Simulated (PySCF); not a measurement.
Species: C7H5NO2.
Numbering: `[CH2:1]=[N:2][C:3]1=[CH:4][C:5](=[O:6])[C:7](=[O:8])[CH:9]=[CH:10]1` (hydrogens: H11, H12 on C1; H13 on C4; H14 on C9; H15 on C10)

The geometry is computed with GFN2-xTB (gas phase).

Some entries are withheld.

```
coordinate    value
     C1=N2        ?
     N2–C3        ?
     C3=C4  1.360 Å
     C4–C5  1.446 Å
     C5=O6  1.216 Å
     C5–C7  1.539 Å
     C7=O8  1.210 Å
     C7–C9  1.470 Å
    C9=C10        ?
    C3–C10  1.453 Å
    C1–H11  1.091 Å
    C1–H12  1.081 Å
    C4–H13  1.081 Å
    C9–H14  1.081 Å
   C10–H15  1.081 Å
  C1–N2–C3   129.7°
  N2–C3–C4        ?
 N2–C3–C10   116.1°
 C4–C3–C10        ?
  C3–C4–C5        ?
  C4–C5–O6   123.1°
  C4–C5–C7   116.8°
  O6–C5–C7   120.1°
  C5–C7–O8   121.0°
  C5–C7–C9   116.5°
  O8–C7–C9   122.6°
 C7–C9–C10   122.0°
 C3–C10–C9   121.5°
```

Q: Estimate the withheld lengths and angles.

A: 
- C1=N2 = 1.250 Å, drawn double (imine carbon to imine nitrogen); 0.19 Å below the sum of covalent radii, 1.44 Å.
- N2–C3 = 1.360 Å, drawn single (imine nitrogen to vinylic carbon bearing nitrogen); 0.08 Å below the sum of covalent radii, 1.44 Å.
- C9=C10 = 1.338 Å, drawn double (both ends alkene CH carbon); 0.12 Å below the sum of covalent radii, 1.46 Å.
- N2–C3–C4 = 122.7°, at the vinylic carbon bearing nitrogen; the outer atoms are 2.386 Å apart.
- C4–C3–C10 = 120.8°, at the vinylic carbon bearing nitrogen, inside a 6-membered ring; the outer atoms are 2.446 Å apart.
- C3–C4–C5 = 122.3°, at the alkene CH carbon, inside a 6-membered ring; the outer atoms are 2.458 Å apart.

Radii are Cordero's, carbon taken as 0.76, 0.73 or 0.69 Å for four, three, and two or fewer neighbours.

No GFN2-xTB frequencies stand behind this structure, so it isn't proved a minimum. One conformer, not necessarily the lowest (C1–N2–C3–C4 63°).

Timing: the PBE0/pcSseg-1 NMR shielding run behind this (15 atoms in its input) took 30 s (wall time) on one thread (processor not recorded).
